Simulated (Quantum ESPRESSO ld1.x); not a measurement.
Question: Fm IV, configuration [Rn] 5f11. Calculated with ld1.x of Quantum ESPRESSO 7.5: Dirac Kohn-Sham, PW91, spin-unpolarised, spherical densities, point nucleus; open shells are shared between the two j in proportion to 2j + 1. Some entries of the table are withheld. Estimate them.

orbital     occ.  eigenvalue (eV)  r(max) (bohr)  <r^2> (bohr^2)
1s1/2          2          -142607         0.0069       0.0002039
2s1/2          2         -27538.2          0.042        0.002963
2p1/2          2         -26607.5          0.030        0.002003
2p3/2          4         -20749.9          0.040        0.003160
3s1/2          2         -7151.43          0.120         0.01928
3p1/2          2         -6731.66          0.111         0.01718
3p3/2          4         -5352.38          0.130         0.02321
3d3/2          4         -4716.91          0.100         0.01722
3d5/2          6         -4452.49          0.105         0.01880
4s1/2          2         -1928.38          0.268             (1)
4p1/2          2         -1735.37          0.264         0.08685
4p3/2          4         -1360.90          0.300          0.1126
4d3/2          4         -1063.24          0.286          0.1096
4d5/2          6         -996.917          0.297          0.1174
4f5/2          6         -604.674          0.247          0.1062
4f7/2          8         -586.252          0.251          0.1098
5s1/2          2         -465.916          0.542          0.3591
5p1/2          2         -386.605          0.555          0.3831
5p3/2          4         -289.515          0.630          0.4971
5d3/2          4         -175.165          0.667          0.6001
5d5/2          6         -160.809          0.689          0.6467
6s1/2          2         -89.1153           1.14           1.716
6p1/2          2         -65.2219           1.22           2.113
6p3/2          4         -49.4984           1.44           2.948
5f5/2    4.71429         -35.7550            (2)           1.328
5f7/2    6.28571         -33.6689            (3)           1.414

Answer: 
(1) 4s1/2 <r^2> (bohr^2): 0.08791
(2) 5f5/2 r(max) (bohr): 0.815
(3) 5f7/2 r(max) (bohr): 0.828

Run time: the run behind this needed 1.1 s (wall time) on one thread (processor not recorded).
